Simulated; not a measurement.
The actinium ion Ac48+, configuration [Kr] 4d5. Calculated with a radial shooting solver on a logarithmic mesh with Libxc functionals: Dirac Kohn-Sham, LB94 model potential, spin-unpolarised, spherical densities, finite nucleus; open shells fill j = l - 1/2 first; Fermi nuclear charge, rms radius 5.6697 fm.

Normalised radial functions P(r) = r R(r) (large component), r in bohr:

r	4d3/2
0.0007179	0.0001
0.0008095	0.0001
0.0009127	0.0001
0.001029	0.0002
0.00116	0.0002
0.001308	0.0003
0.001475	0.0004
0.001663	0.0005
0.001875	0.0006
0.002097	0.0008
0.002365	0.0010
0.002666	0.0014
0.003006	0.0018
0.003389	0.0024
0.003821	0.0032
0.004309	0.0042
0.004858	0.0056
0.005477	0.0074
0.006176	0.0098
0.006963	0.0131
0.007851	0.0174
0.008852	0.0232
0.009981	0.0308
0.01125	0.0409
0.01269	0.0542
0.01431	0.0716
0.01613	0.0941
0.01819	0.1232
0.0205	0.1604
0.02312	0.2073
0.02586	0.2614
0.02916	0.3322
0.03287	0.4175
0.03706	0.5181
0.04179	0.6333
0.04712	0.7610
0.05312	0.8960
0.0599	1.0301
0.06753	1.1513
0.07614	1.2432
0.08585	1.2868
0.0968	1.2609
0.1091	1.1456
0.1231	0.9258
0.1387	0.5966
0.1564	0.1675
0.1764	-0.3330
0.1989	-0.8577
0.2242	-1.3453
0.2528	-1.7313
0.285	-1.9622
0.3188	-2.0106
0.3595	-1.8849
0.4053	-1.6106
0.457	-1.2502
0.5152	-0.8755
0.5809	-0.5479
0.655	-0.3029
0.7385	-0.1459
0.8327	-0.0603
0.9388	-0.0210
1.059	-0.0060

4d3/2: eigenvalue -2689.4 eV, 1 radial node at r = 0.163 bohr, <r> = 0.321 bohr, 90 % of the charge inside 0.469 bohr.

Cost: the run behind this took 0.1 s (wall time) on one thread (processor not recorded).
